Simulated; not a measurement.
Reactions of CH7BO2Si (`C[SiH2]B(O)O`).

Gas-phase electronic energies from the program, PBE0-D4/def2-TZVP geometries. CCSD(T)/CBS is the MP2 limit (def2-TZVPP, def2-QZVPP) plus CCSD(T) − MP2 in def2-TZVPP, frozen cores. This one scheme is used for every species, atoms too. DFT in def2-TZVPP. Open shells (•) are unrestricted, without spin–orbit coupling. Spin–orbit coupling would lower the free atoms: a little for B, C, O, Si. def2 core potentials past Kr. Bonds to Te are less sure, by a few kJ/mol each and by 10 to 20 or more in all where they break to atoms, as the def2 sets lack core-valence functions. Each species was taken in one conformer, which may not be the lowest.

```
                                                             reaction  ωB97X-V (eV)  CCSD(T)/CBS(def2) (eV)
                `C[SiH2]B(O)O` + `[SiH3]S` → `C[SiH2]S[SiH3]` + `OBO`         -1.02                   -1.07
      `C[SiH2]B(O)O` + `O=COC[SiH3]` → `OB(O)OC[SiH3]` + `C[SiH2]C=O`         -0.71                   -0.82
                         `C[SiH2]B(O)O` → B• + C• + 7 H• + 2 O• + Si•         47.50                   47.43
     `C[SiH2]B(O)O` + `C[SiH2][TeH]` → `C[SiH2][Te]B(O)O` + `C[SiH3]`         -0.70                   -0.76
                                       `C[SiH2]B(O)O` → `C[SiH](O)BO`          0.48                    0.46
                          `C[SiH2]B(O)O` + NH₃ → `NB(O)O` + `C[SiH3]`         -1.23                   -1.22
          `C[SiH2]B(O)O` + `BCN[SiH3]` → `BCN[SiH2]C` + `OB(O)[SiH3]`         -0.02                   -0.03
`C[SiH2]B(O)O` + `CC(C)[SiH](F)F` → `C[SiH2][SiH](F)F` + `CC(C)B(O)O`         -0.17                   -0.16
  `C[SiH2]B(O)O` + `CO[Si](F)(F)F` → `COB(O)O` + `C[SiH2][Si](F)(F)F`         -0.41                   -0.35
                        `C[SiH2]B(O)O` + `CBN` → `CBN[SiH2]C` + `OBO`         -0.77                   -0.82
```

Largest T1 diagnostic: 0.015, for `O=COC[SiH3]`.

Wall-clock times of runs on species here (4 to 15 atoms): PBE0-D4/def2-TZVPP single point (24 runs), 0.46 to 12 s each on 2 to 4 threads, plus one NVIDIA H100 GPU for 4 of the runs; PBE0-D4/def2-TZVP vibrational analysis (17 runs), 7.5 s to 4.8 min each on 2 to 4 threads, plus one NVIDIA H100 GPU for one of the runs. They ran on various AMD EPYC, Arm Neoverse and Intel Xeon processors (where recorded). Some hosts and some GPUs were shared with other jobs. The program was a development build.
